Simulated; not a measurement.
C2H5BOSi, relaxed with RKS PBE0-D4/def2-TZVP from a PBE-D4/def2-SVP geometry. The force threshold is 0.005 eV/Å; the program also tests the step.

The species carries charge 0 and has multiplicity 1. The bonds changed during the relaxation, so this is another structure than the one it started from.

Start:

```xyz
10

B    -0.956    0.828    2.062
C    -0.577    0.489    0.734
C    -0.294    0.255   -0.601
Si    1.017   -0.905   -1.412
O    -1.083    1.021   -1.231
H    -0.334    0.197    2.908
H    -1.787    1.649    2.392
H     1.551   -1.852   -0.376
H     2.118   -0.036   -1.947
H     0.344   -1.645   -2.529
```

```
step  energy (eV)  largest force (eV/Å)  largest move (Å)
   1  -12745.6424                 0.850             0.000
   2  -12745.6866                 0.236             0.039
   3  -12745.6920                 0.106             0.022
   4  -12745.6941                 0.145             0.018
   5  -12745.7013                 0.167             0.049
   6  -12745.7101                 0.192             0.063
   7  -12745.7568                 0.988             0.195
   8  -12745.8535                 2.246             0.195
   9  -12746.0561                 3.590             0.195
  10  -12746.3770                 3.426             0.196
  11  -12746.8002                 4.379             0.196
  13  -12747.8409                 4.199             0.195
  15  -12748.4660                 0.804             0.200
  17  -12748.6661                 1.185             0.195
  19  -12748.7397                 1.155             0.195
  21  -12748.7594                 0.405             0.097
  23  -12748.7622                 0.050             0.021
  25  -12748.7632                 0.066             0.042
  27  -12748.7644                 0.095             0.009
  29  -12748.7666                 0.089             0.082
  31  -12748.7679                 0.065             0.004
  33  -12748.7693                 0.044             0.092
  35  -12748.7698                 0.037             0.011
  37  -12748.7701                 0.016             0.036
  39  -12748.7701                 0.005             0.001
  40  -12748.7701                 0.004             0.001
```

End:

```xyz
10

B    -0.828    0.257    1.406
C    -0.246    0.335    0.009
C    -0.645    1.354   -0.727
Si    0.963   -0.907   -0.675
O    -0.995    2.243   -1.364
H    -0.504   -0.645    2.121
H    -1.601    1.083    1.792
H     2.180   -0.932    0.174
H     1.334   -0.533   -2.064
H     0.342   -2.255   -0.674
```

It took 2.1 min on 2 threads of an INTEL XEON PLATINUM 8581C on a shared host, with 0.48 GiB of host memory at the peak.

Hardware used for the timed runs behind this: 2 threads of Intel Xeon Platinum 8581C. The machines were shared, and the program was a development build.
